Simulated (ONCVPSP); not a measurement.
# ytterbium: ONCV pseudisation with revPBE, non-relativistic reference atom.

```
Element                 : Yb (Z = 70)
Generator               : ONCVPSP 4.0.1
Type                    : optimised norm-conserving Vanderbilt (ONCV)
Functional              : revPBE
Relativity              : non-relativistic
Frozen core             : [Kr] 4d10
Valence charge          : 24
Reference configuration : 4f14 5s2 5p6 5d1 6s1
Partial waves           : 5s+6s: rc 1.90 bohr, ncon 5, nbas 10, qcut 4.8 1/bohr, 2 projectors; 5p: rc 2.20 bohr, ncon 4, nbas 8, qcut 6.5 1/bohr, 2 projectors, debl 1.2 Ha; 5d: rc 3.20 bohr, ncon 4, nbas 8, qcut 5.2 1/bohr, 3 projectors, debl 1.7 Ha; 4f: rc 1.25 bohr, ncon 4, nbas 9, qcut 14 1/bohr, 2 projectors, debl 3.6 Ha
Local potential         : polynomial inside 1.00 bohr (lpopt 4, dvloc0 6 Ha)
Core correction         : polynomial model core, fcfact 0.15
```

All-electron outer shells of the reference configuration (revPBE, non-relativistic, ld1.x):

```tsv
shell	level (eV)	outermost node (bohr)	outermost maximum (bohr)
4d	-177.98	0.24	0.49
5s	-44.57	0.63	1.16
5p	-25.08	0.65	1.29
4f	-6.45	–	0.47
6s	-3.26	1.61	3.72
5d	-0.90	0.71	2.04
```

Results:

```json
{
  "Cutoffs needed": "84 Ha and 92 Ha (the cutoffs (Ha) at which the residual kinetic energy of the hardest occupied pseudo-wave falls to 1 and 0.1 mHa per electron)",
  "Ghost test": "no bound ghost flagged; GHOST(+) flagged for s at 121.1 eV",
  "Configuration tests": "4 of 4 tests not solved or not reliable; not counted: 4f14 5s2 5p6 5d0 6s2 (all-electron energy unsafe for a near-neutral lanthanide with less than one 5d electron, printed error +4.0 meV); 4f14 5s2 5p6 5d0 6s1 (all-electron energy unsafe for a near-neutral lanthanide with less than one 5d electron, printed error +7.6 meV)",
  "rms error of d²Exc/dni dnj": "3.60 mHa without and 1.92 mHa with the model core"
}
```

Generation and tests took about 7.9 s on one core of a shared server CPU.
